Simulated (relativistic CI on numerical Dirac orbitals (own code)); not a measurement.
# Ds90+: q coefficients and field-shift factors

Method of calculation: Dirac-Coulomb-Breit CI, separate exchange-only KLI orbitals for each configuration, derivatives by finite differences, unscaled Slater integrals, QED left out (own radial code, finite nucleus).

Configurations in the expansion (outside the closed core [Ne]): 3s2 3p6 3d2, 3s2 3p5 3d3, 3s 3p6 3d3, 3s2 3p6 3d 4s, 3s2 3p6 3d 4p, 3s2 3p6 4s2. Double excitations out of closed p, d and f shells are left out; levels of such configurations are missing from the list, as are those of other unlisted configurations, and high levels can miss mixing partners.

With x = (α/α₀)² − 1 an excitation energy changes as ω = ω₀ + qx; K = 2q/ω₀ is the relative enhancement. Terms are leading LS components, so labels can repeat. The field-shift factor is F = δν/δ⟨r²⟩ for the transition from the lowest level.

Lowest level 3s2 3p6 3d2 3F_2.

| Level | ω₀ (cm⁻¹) | q (cm⁻¹) | F (GHz/fm²) |
| --- | --- | --- | --- |
| 3s2 3p6 3d2 3P_0 | 353456 | 55830 | 24.3 |
| 3s2 3p6 3d2 3F_3 | 3781857 | 4.022e+06 | 926 |
| 3s2 3p5 3d3 3D°_2 | 3817817 | 510000 | 725 |
| 3s2 3p6 3d2 3P_2 | 3923162 | 4.029e+06 | 924 |
| 3s2 3p5 3d3 3P°_1 | 3925698 | 539400 | 734 |
| 3s2 3p5 3d3 3F°_3 | 3941560 | 494200 | 728 |
| 3s2 3p5 3d3 3P°_0 | 3953624 | 540200 | 735 |
| 3s2 3p6 3d2 1G_4 | 3959257 | 4.003e+06 | 931 |
| 3s2 3p6 3d2 3P_1 | 4010727 | 4.064e+06 | 930 |
| 3s2 3p5 3d3 5F°_3 | 7461741 | 4.507e+06 | 1640 |
| 3s2 3p5 3d3 5G°_4 | 7528995 | 4.488e+06 | 1640 |
| 3s2 3p5 3d3 3P°_2 | 7560806 | 4.511e+06 | 1640 |
| 3s2 3p5 3d3 3H°_6 | 7594576 | 4.414e+06 | 1640 |

At this charge energies of transitions that change n are usually good to better than 1 %, and those within a shell (Δn = 0) to a few per cent.

(1) Which transition from the lowest level has the largest |K|?

Results:

(1) 3s2 3p6 3d2 3F_3 at 3781857 cm⁻¹, K = 2.13.
